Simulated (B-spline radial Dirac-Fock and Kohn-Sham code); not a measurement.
Auger parameter of americium: the K level and its strongest K-LL line

The computed values come from a B-spline atomic structure program: multi-electron Dirac-Fock with separately optimised hole states, Breit and Lamb-shift corrections added in first order. The modified Auger parameter α′ is the binding energy plus the kinetic energy of the Auger electron; it does not depend on the energy zero. For free ions it tends to fall with charge, since less charge screens the final holes.

```tsv
species	configuration	binding 1s (eV)	Auger line	kinetic (eV)	α′ (eV)
Am	[Rn] 5f7 7s2	124972.9	L2L3 J=2	83144.9	208117.9
Am⁺	[Rn] 5f7 7s1	124979.7	L2L3 J=2	83136.9	208116.6
Am²⁺	[Rn] 5f7	124987.6	L2L3 J=2	83128.1	208115.7
Am³⁺	[Rn] 5f6	125003.5	L2L3 J=2	83109.3	208112.9
Am³⁺	[Rn] 5f5 6d1	125009.3	L2L3 J=2	83102.3	208111.5
Am⁴⁺	[Rn] 5f5	125021.2	L2L3 J=2	83089.0	208110.2
Am⁵⁺	[Rn] 5f4	125040.4	L2L3 J=2	83067.2	208107.6
Am⁶⁺	[Rn] 5f3	125060.9	L2L3 J=2	83044.1	208105.0
Am⁷⁺	[Xe] 4f14 5d10 5f3 6s2 6p5	125078.9	L2L3 J=2	83025.8	208104.8
```
